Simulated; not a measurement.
CH₆AlCl₂P, SMILES `[CH3][Al-]([PH3+])([Cl])[Cl]`, relaxed with RKS PBE-D4/def2-SVP from a rough embedded geometry. The force threshold is 0.03 eV/Å; the program also tests the step.

Charge 0, multiplicity 1.

Start:

```xyz
11

C     0.638   -0.952   -1.293
Al    0.272    0.705   -0.306
P    -0.839    0.141    1.575
Cl    2.100    1.728    0.272
Cl   -0.959    2.091   -1.513
H     1.273   -1.620   -0.755
H     1.189   -0.661   -2.265
H    -0.327   -1.417   -1.619
H    -1.084   -1.290    1.603
H    -2.134    0.760    1.593
H    -0.129    0.516    2.710
```

```tsv
step	energy (eV)	largest force (eV/Å)	largest move (Å)
1	-42035.8702	2.493	0.000
2	-42036.4587	0.904	0.195
3	-42036.5864	0.267	0.123
4	-42036.6035	0.084	0.068
5	-42036.6056	0.036	0.021
6	-42036.6070	0.033	0.063
7	-42036.6077	0.009	0.048
8	-42036.6079	0.007	0.020
9	-42036.6088	0.135	0.102
10	-42036.6106	0.176	0.051
11	-42036.6112	0.399	0.190
12	-42036.6249	0.331	0.077
13	-42036.6439	0.135	0.200
14	-42036.6580	0.119	0.187
15 (rejected)	-42036.6560	0.351	0.195
16	-42036.6633	0.104	0.093
17	-42036.6652	0.180	0.096
18	-42036.6671	0.078	0.034
19	-42036.6680	0.008	0.028
```

End:

```xyz
11

C     0.864   -0.970   -1.416
Al    0.295    0.726   -0.636
P    -0.871    0.168    1.544
Cl    1.746    2.004    0.302
Cl   -1.405    1.750   -1.458
H     1.563   -1.518   -0.751
H     1.396   -0.791   -2.375
H     0.000   -1.630   -1.639
H    -2.049   -0.641    1.583
H    -1.376    1.325    2.209
H    -0.163   -0.424    2.637
```

Run time 26 s (4 threads of an Arm Neoverse V2 on a shared host); peak host memory 0.18 GiB.
